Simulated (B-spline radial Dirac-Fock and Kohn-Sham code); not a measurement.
**Scattering functions of Np⁴⁺**

System: the Np⁴⁺ ion, [Rn] 5f3.

The run's input, task.json:

```json
{"items": [{
  "Z": 93,
  "q": 4,
  "cfg": [[1, 0, 2], [2, 0, 2], [2, 1, 6], [3, 0, 2], [3, 1, 6], [3, 2, 10], [4, 0, 2], [4, 1, 6], [4, 2, 10], [4, 3, 14], [5, 0, 2], [5, 1, 6], [5, 2, 10], [5, 3, 3], [6, 0, 2], [6, 1, 6]],
  "A": 237,
  "rrms": 5.7436,
  "do": ["scatter"],
  "s": [0.0, 0.05, 0.1, 0.15, 0.2, 0.25, 0.3, 0.35, 0.4, 0.45, 0.5, 0.6, 0.7, 0.8, 0.9, 1.0, 1.1, 1.2, 1.4, 1.6, 1.8, 2.0, 2.5, 3.0, 3.5, 4.0, 5.0, 6.0],
  "pz": [0, 0.1, 0.2, 0.3, 0.4, 0.5, 0.6, 0.8, 1.0, 1.2, 1.4, 1.6, 1.8, 2.0, 2.5, 3.0, 4.0, 5.0, 7.0, 10.0, 15.0, 20.0, 30.0, 40.0, 60.0, 100.0],
  "hv_scatter": [8047.8, 20000, 30000, 50000, 100000, 200000, 500000, 1000000]
}]}
```

Run with: `python xray_run.py task.json out`

Calculated with a radial atomic solver, using relativistic Hartree-Fock (Dirac-Fock) wave functions, averaged over the configuration. f₀ is the Fourier transform of the spherical electron density, S the Waller-Hartree incoherent function, and s = sin θ/λ.

```csv
s (Å⁻¹),f₀,S,tabulated f₀
0,89.000,0.000,89.001
0.05,88.143,0.874,88.140
0.1,85.731,3.129,85.719
0.15,82.174,6.009,82.160
0.2,77.986,8.957,77.979
0.25,73.634,11.790,73.635
0.3,69.438,14.500,69.445
0.35,65.564,17.062,65.572
0.4,62.052,19.433,62.062
0.45,58.874,21.606,58.884
0.5,55.978,23.619,55.984
0.6,50.832,27.371,50.820
0.7,46.349,30.901,46.322
0.8,42.419,34.207,42.399
0.9,38.978,37.270,38.978
1,35.956,40.076,35.969
1.1,33.274,42.609,33.283
1.2,30.861,44.868,30.853
1.4,26.650,48.698,26.611
1.6,23.124,51.931,23.105
1.8,20.253,54.832,20.290
2,18.012,57.507,18.089
2.5,14.508,63.383,14.504
3,12.444,68.046,12.311
3.5,10.672,71.516,10.586
4,9.009,74.104,9.074
5,6.512,77.780,6.661
6,5.215,80.333,5.106
```

Tabulated f₀: the analytical fit of Waasmaier and Kirfel, Acta Cryst. A51, 416 (1995). These are calculations too.

f₀ starts at the number of electrons, 89, and has fallen to half at s ≈ 0.75 Å⁻¹. The sum of ⟨r²⟩ over the electrons is 47.25 bohr².
